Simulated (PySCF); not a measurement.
# 3-chloropyridine (SMILES c1(Cl)cccnc1)

Molfile (atoms numbered from 1):
```
C5H4ClN
     RDKit          3D

 11 11  0  0  0  0  0  0  0  0999 V2000
    2.8814    0.9288   -0.1060 Cl  0  0  0  0  0  0  0  0  0  0  0  0
    1.2702    0.3095   -0.0507 C   0  0  0  0  0  0  0  0  0  0  0  0
    0.1791    1.1739   -0.0232 C   0  0  0  0  0  0  0  0  0  0  0  0
   -1.0933    0.6120    0.0207 C   0  0  0  0  0  0  0  0  0  0  0  0
   -1.2115   -0.7776    0.0348 C   0  0  0  0  0  0  0  0  0  0  0  0
   -0.1647   -1.5981    0.0086 N   0  0  0  0  0  0  0  0  0  0  0  0
    1.0519   -1.0714   -0.0334 C   0  0  0  0  0  0  0  0  0  0  0  0
    0.3318    2.2548   -0.0361 H   0  0  0  0  0  0  0  0  0  0  0  0
   -1.9823    1.2457    0.0435 H   0  0  0  0  0  0  0  0  0  0  0  0
   -2.2008   -1.2472    0.0690 H   0  0  0  0  0  0  0  0  0  0  0  0
    1.9067   -1.7563   -0.0548 H   0  0  0  0  0  0  0  0  0  0  0  0
  1  2  1  0
  2  3  1  0
  3  4  2  0
  4  5  1  0
  5  6  2  0
  6  7  1  0
  7  2  2  0
  3  8  1  0
  4  9  1  0
  5 10  1  0
  7 11  1  0
M  END
```

Method: TDDFT CAM-B3LYP/def2-TZVPD excited states, vertical, gas phase (PySCF). Geometry: PBE0-D3(BJ)/def2-SVP.

(1) Give the one- and two-photon strengths of the lowest singlets.

## Answers

(1) δ for parallel linear polarisation; σ at the peak of a Lorentzian of half width 0.1 eV, single beam; Ω is circular over linear.
| state | E (eV) | f | photon λ (nm) | δ (au) | σ (GM) | Ω | main |
| --- | --- | --- | --- | --- | --- | --- | --- |
| S1 | 5.02 | 0.005 | 494 | 0.98 | 0.01 | 1.50 | HOMO−1→LUMO 0.96 |
| S2 | 5.30 | 0.052 | 468 | 10.3 | 0.11 | 1.33 | HOMO→LUMO 0.79, HOMO−2→LUMO+1 0.15 |
| S3 | 5.40 | 0.000 | 459 | 0.14 | 0.00 | 1.50 | HOMO−1→LUMO+1 0.98 |
| S4 | 6.02 | 0.116 | 412 | 49.8 | 0.66 | 0.67 | HOMO→LUMO+1 0.77, HOMO−2→LUMO 0.17 |
| S5 | 6.57 | 0.000 | 377 | 8.19 | 0.13 | 1.50 | HOMO→LUMO+2 0.35, HOMO→LUMO+3 0.25 |
| S6 | 6.97 | 0.009 | 356 | 8.32 | 0.15 | 1.50 | HOMO→LUMO+2 0.52, HOMO→LUMO+3 0.30 |

Among these, the strongest one-photon state is S4, the strongest two-photon state S4, with a dipole change of 1.4 D (relaxed, norm of the difference vector).

Cost: the PySCF run behind this (11 atoms in its input) took 1.7 min (wall time) on one thread of Intel Xeon Platinum 8259CL. The host was shared with other jobs.
